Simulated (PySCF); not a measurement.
Lowest triplet excitation (TDA) (eV) of eight compounds of closed-shell metals: TDDFT-PBE beside TDDFT-ωB97X, computed with PySCF for isolated molecules in the bases named; differences from unrounded values. The eight are the first of their class met in an unordered collection, after screening for sound electronic states; none was chosen by its value. Each molecule has one DFT geometry for both levels.

```
molecule                                                                                                                                       basis  TDDFT-ωB97X  TDDFT-PBE  difference
-----------------------------------------------------------------------------------------------------------------------------------------  ---------  -----------  ---------  ----------
Ga(F)2(vinyl) (C2H3F2Ga), SMILES C=[CH][Ga]([F])[F]                                                                                        def2-SVPD         4.18       4.16       -0.02
Ga(H)(Cl)(OMe) (CH₄ClGaO), SMILES C[O][GaH][Cl]                                                                                            def2-SVPD         5.89          …           …
Zn(Cl)(SMe) (CH₃ClSZn), SMILES [S](C)[Zn][Cl]                                                                                              def2-SVPD         4.56          …           …
AlH7O2Si2, SMILES [OH][Al]([OH])[SiH2][SiH3]                                                                                               def2-SVPD         5.13          …           …
Al(H)(Me)(NCO) (C₂H₄AlNO), SMILES [CH3][AlH][N]=C=O                                                                                        def2-SVPD         5.42       4.52       -0.90
Ga(H)(F)2(AsH3) (AsF2GaH4), SMILES [AsH3].[F][GaH][F] (of its parts, which are bonded in the computed structure), neutral, multiplicity 1  def2-SVPD         6.52       5.74       -0.78
Mg(H)(iPr) (C3H8Mg), SMILES C[CH](C)[MgH]                                                                                                  def2-SVPD         4.41       3.67       -0.74
GaF2Br, SMILES [F][Ga]([F])[Br]                                                                                                            def2-SVPD         5.60       4.58       -1.02
```

Problem. What belongs in the gaps? (The exact figures need the calculation; the answer reports its results.)

Solution. 
- AlH7O2Si2, SMILES [OH][Al]([OH])[SiH2][SiH3], TDDFT-PBE: 4.57
- AlH7O2Si2, SMILES [OH][Al]([OH])[SiH2][SiH3], difference: -0.56
- Ga(H)(Cl)(OMe) (CH₄ClGaO), SMILES C[O][GaH][Cl], TDDFT-PBE: 4.50
- Ga(H)(Cl)(OMe) (CH₄ClGaO), SMILES C[O][GaH][Cl], difference: -1.39
- Zn(Cl)(SMe) (CH₃ClSZn), SMILES [S](C)[Zn][Cl], TDDFT-PBE: 3.58
- Zn(Cl)(SMe) (CH₃ClSZn), SMILES [S](C)[Zn][Cl], difference: -0.97

TDDFT-PBE lies below TDDFT-ωB97X in 8 and above it in 0 of the eight; the mean signed difference is -0.80 and the largest -1.39 eV.
